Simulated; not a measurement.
`C=C(Br)N[SiH3]` → `N=C[SiH2]CBr`  (isomerisation)

Gas-phase electronic energies from the program, PBE0-D4/def2-TZVP geometries. CCSD(T)/CBS is the MP2 limit (def2-TZVPP, def2-QZVPP) plus CCSD(T) − MP2 in def2-TZVPP, frozen cores. For Br outer-core shells are correlated without core-valence functions, which leaves a few kJ/mol of doubt a bond. Scalar relativity is left out up to krypton. One conformer a species, not always the lowest.

`C=C(Br)N[SiH3]`:

Cartesian coordinates in Å:
```
C -0.172 0.707 1.549
C 0.817 0.270 0.775
Br 2.621 0.521 1.321
N 0.702 -0.348 -0.445
Si -0.782 -0.504 -1.337
H -1.205 0.536 1.265
H 0.023 1.234 2.469
H 1.549 -0.756 -0.803
H -1.779 -1.332 -0.609
H -0.400 -1.163 -2.608
H -1.374 0.836 -1.577
```

`N=C[SiH2]CBr`:

Z-matrix (Å, degrees):
```
Si
C 1 1.890
C 1 1.873 2 108.1
H 1 1.485 2 110.7 3 122.0
H 1 1.491 2 108.2 3 -118.9
N 2 1.269 1 117.4 3 24.6
H 2 1.100 1 120.3 3 -156.5
Br 3 1.946 1 109.3 2 72.5
H 3 1.088 1 113.5 2 -168.3
H 3 1.089 1 110.6 2 -44.4
H 6 1.022 2 112.1 1 178.9
```

| species | CCSD(T)/CBS(def2) energy (Eh) |
| --- | --- |
| `C=C(Br)N[SiH3]` | -2996.80608 |
| `N=C[SiH2]CBr` | -2996.78931 |

Problem. Work out ΔE.

Solution. ΔE = (-2996.78931) − (-2996.80608) = 0.01677 Eh = +10.5 kcal/mol.

Largest T1 diagnostic among the species: 0.010.

Wall-clock times of runs on species here (11 atoms): PBE0-D4/def2-TZVPP single point (2 runs), 4.7 to 4.9 s each; MP2/def2-QZVPP single point (2 runs), 38 to 44 s each; PBE0-D4/def2-TZVP relaxation (2 runs), 55 to 86 s each; CCSD(T)/def2-TZVPP single point (2 runs), 5.7 to 5.9 min each. They ran on 4 threads of Arm Neoverse V1. The hosts were shared, so the times are rough. The program was a development build.
